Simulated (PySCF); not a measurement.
Isomers of C7H13FSi2, one GFN2-xTB conformer each. Single-point energies are computed at PBE0/pcSseg-1 (PySCF, gas phase, no added dispersion term), electronic only.

```json
{"SMILES": "C=C[Si@@H]1CC=C([SiH2]C)[C@@H]1F", "GFN2-xTB relative energy (kcal/mol)": "51.4"}
{"SMILES": "C#CCC[Si]1(CF)C[SiH2]C1", "GFN2-xTB relative energy (kcal/mol)": "78.6"}
{"SMILES": "F[SiH2]C#C[C@H]([SiH3])C1CCC1", "GFN2-xTB relative energy (kcal/mol)": "0.0"}
{"SMILES": "C#C[Si@@H](C)C[C@H]1CC[Si@@H]1F", "GFN2-xTB relative energy (kcal/mol)": "30.5"}
```

Conformers: `[CH2:1]=[CH:2][Si@@H:3]1[CH2:4][CH:5]=[C:6]([SiH2:7][CH3:8])[C@@H:9]1[F:10]` with C1–C2–Si3–C4 -126°, C5–C6–Si7–C8 3°, C2–Si3–C4–C5 -104°, Si3–C4–C5–C6 -7°, C5–C6–C9–F10 131°, C2–Si3–C9–C6 106°; `[CH:1]#[C:2][CH2:3][CH2:4][Si:5]1([CH2:6][F:7])[CH2:8][SiH2:9][CH2:10]1` with C2–C3–C4–Si5 57°, C3–C4–Si5–C6 37°, C4–Si5–C6–F7 47°; `[F:1][SiH2:2][C:3]#[C:4][C@H:5]([SiH3:6])[CH:7]1[CH2:8][CH2:9][CH2:10]1` with C4–C5–C7–C8 -170°, C5–C7–C8–C9 130°, C7–C8–C9–C10 -10°, C8–C9–C10–C7 10°, C5–C7–C10–C9 -130°; `[CH:1]#[C:2][Si@@H:3]([CH3:4])[CH2:5][C@H:6]1[CH2:7][CH2:8][Si@@H:9]1[F:10]` with C2–Si3–C5–C6 -177°, Si3–C5–C6–C7 -177°, C5–C6–C7–C8 137°, C6–C7–C8–Si9 -13°, C7–C8–Si9–F10 122°, C5–C6–Si9–C8 -130°.

Task: What does PBE0/pcSseg-1 give for the same structures?

Result: 
```
                          SMILES  PBE0/pcSseg-1 E (Eh)  PBE0/pcSseg-1 (kcal/mol)  GFN2-xTB (kcal/mol)  point group
 C#C[Si@@H](C)C[C@H]1CC[Si@@H]1F            -952.65882                       0.0                 30.5           C1
   F[SiH2]C#C[C@H]([SiH3])C1CCC1            -952.62961                      18.3                  0.0           C1
C=C[Si@@H]1CC=C([SiH2]C)[C@@H]1F            -952.62789                      19.4                 51.4           C1
         C#CCC[Si]1(CF)C[SiH2]C1            -952.59557                      39.7                 78.6           C1
```

GFN2-xTB puts F[SiH2]C#C[C@H]([SiH3])C1CCC1 lowest instead; measured from each level's own lowest isomer, the values differ by up to 38.9 kcal/mol (C#CCC[Si]1(CF)C[SiH2]C1: 78.6 against 39.7). As drawn, the lowest has an Si–F bond, which the highest lacks. Neighbours under 2.5 kcal/mol apart (F[SiH2]C#C[C@H]([SiH3])C1CCC1 and C=C[Si@@H]1CC=C([SiH2]C)[C@@H]1F) can change places with a better method, another conformer or zero-point energy.

Task: Which frontier levels, dipoles and rotational constants go with these structures?

Result: 
| SMILES | HOMO (eV, PBE0/pcSseg-1) | LUMO (eV) | dipole (D) | A, B, C (MHz) |
| --- | --- | --- | --- | --- |
| C#C[Si@@H](C)C[C@H]1CC[Si@@H]1F | -7.80 | 0.26 | 1.76 | 1736, 468.3, 422.2 |
| F[SiH2]C#C[C@H]([SiH3])C1CCC1 | -7.51 | -0.51 | 2.76 | 1358, 432.0, 351.7 |
| C=C[Si@@H]1CC=C([SiH2]C)[C@@H]1F | -7.31 | -0.51 | 2.34 | 2012, 516.8, 453.0 |
| C#CCC[Si]1(CF)C[SiH2]C1 | -7.50 | 0.24 | 1.05 | 1261, 678.6, 551.0 |

Run times: 4 timed runs behind this (PBE0/pcSseg-1 NMR shielding; inputs of 23 atoms) took 66 s to 2.5 min of wall time each, on one thread of Arm Neoverse N1 or Arm Neoverse V2. The hosts were shared with other jobs, which can slow a run.
